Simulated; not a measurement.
Input (PBE/def2-TZVP):

Input:
```yaml
crystal:
  periodic: [false, false, false]
  atoms:
    - {symbol: Na, position_ang: [-0.00000000, -0.00000000, -0.86395243]}
    - {symbol: O, position_ang: [0.00000000, 0.00000000, 1.18793459]}
basis:
  gaussian:
    orbitals: def2-TZVP
hamiltonian:
  xc: {name: PBE}
magnetization: {spin_polarized: true, initial_magnetization: 1}
relax: {f_tol: 0.003, max_steps: 100}
```

End of the output:

```
reference -6456.59196742 eV, -237.2753783676 hartree; 10, 9 occupied and 53, 54 virtual orbitals, 428 factors
relax step   3: F+E_penalty+E_count = -6456.59190795 eV  Δ(F+E_penalty+E_count) = -3.314e-4 eV  max|allowed force component| = 1.515e-3 eV/Å  Δτ_max = 0.0046 Å  (26 SCF iters, accepted)
integrals: 0.01 GiB planned
428 factors; their error is unknown
mean field: 0.14 GiB planned
mean field evaluation 128: about -6456.3402 eV, gradient 8.5e0 eV
mean field evaluation 160: about -6456.2065 eV, gradient 3.9e-4 eV
mean field evaluation 192: about -6454.5237 eV, gradient 7.1e0 eV
mean field -6456.59190795 eV, -237.2753761819 hartree, gradient 2.0e-5 eV, S^2 0.761659; 12 other end points of the search recorded, 0 dependent functions left out
the calculation of the forces begins
reference -6456.59196742 eV, -237.2753783676 hartree; 10, 9 occupied and 53, 54 virtual orbitals, 428 factors
Total energy: -6456.59196742 eV, -237.2753783676 hartree
Atom 0 at     0.000000    -0.000000    -0.872704 Å, force    -0.000000    -0.000000    -0.001515 eV/Å
Atom 1 at    -0.000000     0.000000     1.196686 Å, force     0.000000     0.000000     0.001515 eV/Å
Dipole moment:    -0.000000     0.000000    -1.489284 e Å
```
